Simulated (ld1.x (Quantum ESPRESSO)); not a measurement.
**Po: excitation energies, all-electron against TM**

Po (Z = 84), norm-conserving Troullier–Martins (Kleinman–Bylander form), made with ld1.x (Quantum ESPRESSO) 7.5 (PBEsol, scalar-relativistic). Core [Xe] 4f14 5d10, reference 6s1.5 6p4.5. Waves: 6s (bound): rc 1.95 bohr; 6p (bound): rc 2.50 bohr; 6d channel at -0.05 Ry: rc 2.20 bohr. Local part: all-electron potential smoothed inside 1.75 bohr (lloc = -1). Core correction: a·sin(br)/r model core, default radius (core density twice the valence density).

Energies are relative to the spin-unpolarised reference configuration 6s1.5 6p4.5; without spin polarisation the order of configurations can differ from experiment. The frozen-core shift is the all-electron ΔE with the core orbitals held at their reference shape minus the fully relaxed ΔE.

| valence configuration | charge | ΔE all-electron (eV) | error AE − PS (meV) | frozen-core shift (meV) |
| --- | --- | --- | --- | --- |
| 6s2 6p4 | 0 | -5.704 | -3.3 | +5.0 |
| 6s2 6p3 | +1 | 3.543 | -6.1 | +5.2 |
| 6s2 6p2 | +2 | 20.593 | -17 | +41 |
| 6s2 6p0 | +4 | 80.780 | -402 | +472 |
| 6s1 6p5 | 0 | 5.788 | -4.6 | +6.3 |
| 6s0 6p6 | 0 | 17.607 | -25 | +52 |
| 6s2 6p4.3 | -0.3 | -7.096 | -1.6 | +6.7 |

Levels in the configuration 6s2 6p0:

| level | all-electron (eV) | pseudo (eV) |
| --- | --- | --- |
| 6s | -53.947 | -54.388 |

Note: ghost state, extra bound levels that the all-electron valence spectrum of the same l lacks: s at -58.6 eV. A true bound ghost makes a file unfit for plane-wave use.

Cost: the run behind this took 2.2 s of wall time on one thread (processor not recorded).
